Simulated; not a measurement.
Consider the substitution at a C–C bond: `FC(F)(F)C[O][GaH2]` + `[OH][SnH]([F])[F]` → `[F][SnH]([F])[O]C(F)(F)F` + `C[O][GaH2]`.

Calculated with an electronic-structure code (gas phase, PBE0-D4/def2-TZVP geometries, no zero-point term in ΔE). CCSD(T)/CBS is the MP2 limit (def2-TZVPP, def2-QZVPP) plus CCSD(T) − MP2 in def2-TZVPP, frozen cores. DFT in def2-TZVPP. B3LYP here is the variant with VWN-RPA as its local correlation; programs differ in this. def2 core potentials past Kr. For Ga, Sn outer-core shells are correlated without core-valence functions, which leaves a few kJ/mol of doubt a bond. Scalar relativity is left out up to krypton. Each species was taken in one conformer, which may not be the lowest.

`FC(F)(F)C[O][GaH2]`:

```xyz
11

F    -2.009   -0.161    1.118
C    -0.687   -0.290    1.220
F    -0.428   -1.013    2.315
F    -0.185    0.944    1.425
C    -0.067   -0.930   -0.006
O    -0.275   -0.150   -1.130
Ga    0.807    1.224   -1.560
H     0.993   -1.092    0.234
H    -0.541   -1.910   -0.130
H     0.214    2.134   -2.669
H     2.179    1.244   -0.818
```

`[OH][SnH]([F])[F]`:

Cartesian coordinates in Å:
```
O -1.272 -0.419 0.771
Sn 0.302 -0.168 -0.317
F 1.729 0.317 0.845
F 0.046 1.420 -1.334
H -1.491 0.341 1.317
H 0.686 -1.491 -1.282
```

`[F][SnH]([F])[O]C(F)(F)F`:

Cartesian coordinates in Å:
```
F 0.822 -1.402 1.823
Sn 1.038 -1.064 -0.024
F -0.127 -2.269 -0.896
O 0.379 0.750 -0.372
C -0.847 1.173 -0.078
F -1.492 1.578 -1.170
F -1.590 0.200 0.490
F -0.814 2.196 0.774
H 2.631 -1.162 -0.548
```

`C[O][GaH2]`:

Z-matrix (Å, degrees):
```
C
O 1 1.402
H 1 1.099 2 113.2
H 1 1.096 2 110.0 3 120.7
H 1 1.096 2 110.0 3 -120.7
Ga 2 1.782 1 123.8 3 0.0
H 6 1.565 2 115.8 1 -0.0
H 6 1.555 2 113.9 1 180.0
```

```
             level  ΔE (kcal/mol)
         r2SCAN-D4            4.3
          B3LYP-D4            4.9
           ωB97X-V            4.7
            B2PLYP            5.1
            r2SCAN            4.2
    MP2/def2-TZVPP            6.0
SCS-MP2/def2-TZVPP            5.5
      HF/CBS(def2)            2.2
```

Question: What does CCSD(T)/CBS give? (Estimate.)

Answer: the program gave: +6.2 kcal/mol. The listed levels differ from it by -1.9, -1.3, -1.5, -1.1, -2.0, -0.2, -0.7, -4.0 kcal/mol.

Largest T1 diagnostic among the species: 0.015.

In def2-TZVPP, CCSD(T) changes the Hartree–Fock value by +2.6 kcal/mol (the triples alone add +0.1 kcal/mol) and MP2 changes it by +3.4 kcal/mol.

CCSD(T)/CBS has its own doubt, a few kJ/mol and more with outer-core shells, so smaller differences from it don't rank the levels.

Wall times of runs on species here (6 to 11 atoms): PBE0-D4/def2-TZVPP single point (4 runs), 2 to 4.9 s each on 2 to 4 threads, plus one NVIDIA H100 GPU for one of the runs; r2SCAN-D4/def2-TZVPP single point (4 runs), 3.5 to 8 s each on 2 to 4 threads, plus one NVIDIA H100 GPU for one of the runs; CCSD(T)/def2-TZVPP single point (4 runs), 11 s to 1.8 min each on 2 threads, plus one NVIDIA H100 GPU for 2 of the runs; PBE0-D4/def2-TZVP vibrational analysis (3 runs), 77 s to 4.6 min each on 2 to 4 threads. They ran on AMD EPYC 7R13 or Arm Neoverse V2 (where recorded). Some hosts and some GPUs were shared, and the program was a development build.
